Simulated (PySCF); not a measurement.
From one molecule to another.

First species: C3H8N2.
SMILES: `C/C=N\NC`

Second species: C5H5F3.
Atom-mapped SMILES: `[CH3:1][C:2]1=[CH:3][C@H:4]1[C:5]([F:6])([F:7])[F:8]` (hydrogens: H9, H10, H11 on C1; H12 on C3; H13 on C4)

Geometry (GFN2-xTB, Å), atoms numbered from 1 in this order:
```
atom  x, y, z in Å
C1     1.984    0.147    0.115
C2     0.692   -0.349   -0.346
C3    -0.136   -1.258   -0.766
C4    -0.713    0.123   -0.614
C5    -1.619    0.418    0.551
F6    -1.519    1.697    0.968
F7    -1.355   -0.347    1.621
F8    -2.920    0.232    0.259
H9     1.887    0.536    1.129
H10    2.319    0.963   -0.524
H11    2.725   -0.650    0.105
H12   -0.392   -2.249   -1.041
H13   -0.957    0.738   -1.475
```

Levels: PBE0/pcSseg-1 for dipole moment, HOMO energy, LUMO energy and HOMO–LUMO gap; GFN2-xTB for rotational constant A and rotational constant C. Geometries: GFN2-xTB. Each structure is a single optimised conformer of the isolated species, non-relativistic unless stated; the electronic structure was computed with PySCF and density fitting.

Dipoles, sizes and rotational constants follow the conformer. The torsions of the flexible species, by atom-mapped SMILES:
- `[CH3:1]/[CH:2]=[N:3]\[NH:4][CH3:5]`: C2–N3–N4–C5 162°
- `[CH3:1][C:2]1=[CH:3][C@H:4]1[C:5]([F:6])([F:7])[F:8]`: C3–C4–C5–F6 148°

Problem. Which of the two has the higher HOMO energy, and by how much?

Solution. The first: -6.03 eV against -7.78 eV, a difference of 1.75 eV.

Problem. Which has the higher HOMO–LUMO gap?

Solution. The second: 7.63 eV against 6.74 eV, a difference of 0.89 eV.

Problem. Which of the two has the higher dipole moment, and by how much?

Solution. The second: 3.25 D against 2.00 D, a difference of 1.25 D.

Problem. Which of the two has the higher LUMO energy, and by how much?

Solution. The first: 0.71 eV against -0.15 eV, a difference of 0.86 eV.

Problem. Which of the two has the higher rotational constant C, and by how much?

Solution. The first: 2.476 GHz against 1.335 GHz, a difference of 1.141 GHz.

Problem. Which of the two has the higher rotational constant A, and by how much?

Solution. The first: 15.883 GHz against 3.668 GHz, a difference of 12.215 GHz.

On the first: The dipole equals about 6.7 × 10⁻³⁰ C·m (1 D = 3.33564 × 10⁻³⁰ C·m). A dipole of 2.00 D is allowed in C1, and pure rotational transitions are dipole-allowed.

On the second: The dipole matches unit charges of opposite sign 0.68 Å apart (1 e·Å = 4.8032 D).

Run times: of two timed runs behind this (PBE0/pcSseg-1 NMR shielding; inputs of 13 atoms), the shorter took 22 s of wall time and the longer 37 s, on one thread (processor not recorded).
